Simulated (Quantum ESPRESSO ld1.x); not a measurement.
Fm I, configuration [Xe] 4f14 5d10 5f12 6s1 6p6 7s2 6d1 (not the ground configuration). Method: scalar-relativistic Kohn-Sham, LDA (Slater exchange, VWN5 correlation), spin-unpolarised, spherical densities, point nucleus; computed with ld1.x of Quantum ESPRESSO 7.5.

Normalised radial functions P(r) = r R(r), r in bohr:

| r | 5p | 5d | 6d |
|---|---|---|---|
| 0.002894 | 0.0411 | 0.0007 | 0.0001 |
| 0.003985 | 0.0663 | 0.0016 | 0.0003 |
| 0.005488 | 0.1052 | 0.0036 | 0.0008 |
| 0.007558 | 0.1626 | 0.0082 | 0.0017 |
| 0.01041 | 0.2415 | 0.0182 | 0.0038 |
| 0.01433 | 0.3371 | 0.0394 | 0.0083 |
| 0.01974 | 0.4268 | 0.0816 | 0.0171 |
| 0.02718 | 0.4582 | 0.1587 | 0.0333 |
| 0.03743 | 0.3510 | 0.2821 | 0.0591 |
| 0.05155 | 0.0440 | 0.4385 | 0.0918 |
| 0.07099 | -0.3883 | 0.5530 | 0.1153 |
| 0.09699 | -0.6308 | 0.4778 | 0.0984 |
| 0.1336 | -0.3092 | 0.0767 | 0.0130 |
| 0.1839 | 0.4978 | -0.5191 | -0.1110 |
| 0.2533 | 0.8828 | -0.7728 | -0.1564 |
| 0.3488 | 0.0883 | -0.2104 | -0.0245 |
| 0.4804 | -1.1590 | 0.8228 | 0.1876 |
| 0.6615 | -1.4726 | 1.3614 | 0.2271 |
| 0.911 | -0.8412 | 1.0503 | -0.0053 |
| 1.255 | -0.2443 | 0.4641 | -0.3347 |
| 1.728 | -0.0340 | 0.1173 | -0.5494 |
| 2.36 | -0.0021 | 0.0164 | -0.5849 |
| 3.251 | 0.0000 | 0.0010 | -0.4933 |
| 4.476 | 0.0000 | 0.0000 | -0.3442 |
| 6.165 | 0.0000 | 0.0000 | -0.1924 |
| 8.489 | 0.0000 | 0.0000 | -0.0802 |
| 11.69 | 0.0000 | 0.0000 | -0.0230 |

5p: eigenvalue -286.67 eV, 3 radial nodes at r = 0.0534, 0.152, 0.357 bohr, <r> = 0.643 bohr, 90 % of the charge inside 0.913 bohr. 5d: eigenvalue -141.11 eV, 2 radial nodes at r = 0.139, 0.373 bohr, <r> = 0.743 bohr, 90 % of the charge inside 1.08 bohr. 6d: eigenvalue -1.824 eV, 3 radial nodes at r = 0.138, 0.362, 0.906 bohr, <r> = 3.16 bohr, 90 % of the charge inside 5.21 bohr.

Time and hardware: the run behind this needed 0.81 s of wall time on one thread of Intel Xeon at 2.6 GHz. The host was shared with other jobs, which can slow a run.
